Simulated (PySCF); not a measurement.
Isomers of C5H9NO2, mass 115.063 u with the commonest isotopes. Method: B3LYP/def2-SVPD in PySCF (dipole) on a GFN2-xTB geometry, gas phase. One conformer each, none proved a minimum here; rigid rotors.

Question: Order these by rotational constant A, smallest first.
A. `[O:1]=[CH:2][NH:3][CH2:4]/[CH:5]=[CH:6]/[CH2:7][OH:8]` with O1–C2–N3–C4 2°, C2–N3–C4–C5 118°, N3–C4–C5–C6 130°, C5–C6–C7–O8 -2°, C6–C7–O8–H -59°
B. `[CH3:1][CH2:2][N:3]([CH3:4])[C:5](=[O:6])[CH:7]=[O:8]` with C1–C2–N3–C4 -86°, C2–N3–C5–O6 -178°, N3–C5–C7–O8 -26°
C. `[NH2:1][C:2](=[O:3])[C@@H:4]1[CH2:5][CH2:6][O:7][CH2:8]1` with H–N1–C2–O3 178° and 1°, N1–C2–C4–C5 -172°, C2–C4–C5–C6 -121°, C4–C5–C6–O7 -22°, C5–C6–O7–C8 39°, C6–O7–C8–C4 -40°

Answer: B (2347 MHz), C (4190 MHz), A (5780 MHz).

Question: Order these by radius of gyration √(Σ m r²/M), largest first.
A. `[CH2:1]=[C:2]([O:3][CH2:4][CH3:5])[C:6]([NH2:7])=[O:8]` with C1–C2–O3–C4 0°, C2–O3–C4–C5 180°, C1–C2–C6–N7 180°, C2–C6–N7–H 0° and 180°
B. `[O:1]=[CH:2][NH:3][CH2:4]/[CH:5]=[CH:6]/[CH2:7][OH:8]` with O1–C2–N3–C4 2°, C2–N3–C4–C5 118°, N3–C4–C5–C6 130°, C5–C6–C7–O8 -2°, C6–C7–O8–H -59°
C. `[NH2:1][C:2](=[O:3])[C@@H:4]1[CH2:5][CH2:6][O:7][CH2:8]1` with H–N1–C2–O3 178° and 1°, N1–C2–C4–C5 -172°, C2–C4–C5–C6 -121°, C4–C5–C6–O7 -22°, C5–C6–O7–C8 39°, C6–O7–C8–C4 -40°

Answer: B (2.554 Å), A (2.142 Å), C (1.939 Å).

Question: Order these by dipole moment, smallest first.
A. `[CH2:1]=[C:2]([O:3][CH2:4][CH3:5])[C:6]([NH2:7])=[O:8]` with C1–C2–O3–C4 0°, C2–O3–C4–C5 180°, C1–C2–C6–N7 180°, C2–C6–N7–H 0° and 180°
B. `[O:1]=[CH:2][NH:3][CH2:4]/[CH:5]=[CH:6]/[CH2:7][OH:8]` with O1–C2–N3–C4 2°, C2–N3–C4–C5 118°, N3–C4–C5–C6 130°, C5–C6–C7–O8 -2°, C6–C7–O8–H -59°
C. `[NH2:1][C:2](=[O:3])[C@@H:4]1[CH2:5][CH2:6][O:7][CH2:8]1` with H–N1–C2–O3 178° and 1°, N1–C2–C4–C5 -172°, C2–C4–C5–C6 -121°, C4–C5–C6–O7 -22°, C5–C6–O7–C8 39°, C6–O7–C8–C4 -40°

Answer: C (3.05 D), B (3.40 D), A (4.49 D).

| SMILES | point group | Ia (u·Å²) | Ib (u·Å²) | Ic (u·Å²) | κ | μa (D) | μb (D) | μc (D) |
| --- | --- | --- | --- | --- | --- | --- | --- | --- |
| O=CNC/C=C/CO | C1 | 87.43 | 690.34 | 723.72 | -0.99 | 1.97 | 2.36 | 1.45 |
| NC(=O)[C@@H]1CCOC1 | C1 | 120.61 | 337.51 | 407.16 | -0.83 | 1.06 | 2.41 | 1.54 |
| CCN(C)C(=O)C=O | C1 | 215.31 | 231.96 | 408.07 | 0.70 | 2.89 | 0.10 | 1.14 |
| C=C(OCC)C(N)=O | Cs | 120.41 | 410.85 | 524.91 | -0.83 | 4.25 | 1.47 | 0.00 |

Cost: 4 timed runs behind this (TDDFT B3LYP/def2-SVPD; inputs of 17 atoms) needed 50 to 65 s of wall time each, on one thread of Arm Neoverse V1 or Arm Neoverse V2. The hosts were shared, so the times are rough.
